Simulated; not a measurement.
Total energies of Cu(py)(NCS) (C₆H₅CuN₂S) from the program at PBE-D4/def2-TZVP, gas phase (1 Eh = 27.2114 eV = 2625.5 kJ/mol). The reference geometry is relaxed at r2SCAN-D4/def2-SVP.

```xyz
15

Cu    1.499    0.341    1.150
N     0.043    0.013    0.033
C    -0.114   -1.191   -0.566
C    -1.187   -1.473   -1.405
C    -2.143   -0.482   -1.643
C    -1.982    0.762   -1.026
C    -0.884    0.971   -0.200
H     0.654   -1.940   -0.355
H    -1.266   -2.462   -1.862
H    -2.997   -0.675   -2.298
H    -2.701    1.570   -1.180
H    -0.724    1.930    0.300
N     2.894    0.652    2.220
C     3.828    0.856    2.936
S     5.080    1.128    3.896
```

```
                 state   geometry  energy (Eh)
      charge 0 singlet  reference  -2379.26599
      charge 1 doublet  reference  -2378.99462
free Cu atom (doublet)          –  -1640.24447
 free N atom (quartet)          –    -54.53214
 free C atom (triplet)          –    -37.79597
 free H atom (doublet)          –     -0.49962
 free S atom (triplet)          –   -397.93833
```

Question: Work out the vertical ionisation energy to the doublet.

Answer: E(charge 1 doublet) − E(charge 0 singlet) = -2378.99462 − (-2379.26599) = 0.27137 Eh = 7.38 eV. For comparison, −ε of the highest occupied level is 4.63 eV at this level, 2.75 eV less.

Question: What is the binding energy per atom against free atoms?

Answer: Atoms: 1 × (-1640.24447) + 2 × (-54.53214) + 6 × (-37.79597) + 5 × (-0.49962) + 1 × (-397.93833) = -2376.52100 Eh. Binding: -2376.52100 − (-2379.26599) = 2.74499 Eh = 74.70 eV, or 4.98 eV for each of 15 atoms (no zero-point energy, no counterpoise term).

The restricted singlet is unstable towards broken spin symmetry in Hartree–Fock (as tested in another run); at PBE-D4/def2-TZVP this wasn't settled.

Time and hardware: of two timed runs behind this (PBE-D4/def2-TZVP single point; inputs of 15 atoms), the shorter needed 12 s of wall time and the longer 38 s, on 4 threads of Arm Neoverse V1. Launch command: `dft run in.yaml --threads 4 --pin off --events-out ev --progress --plain --max-ram 4787MiB`. The hosts were shared, and the program was a development build.
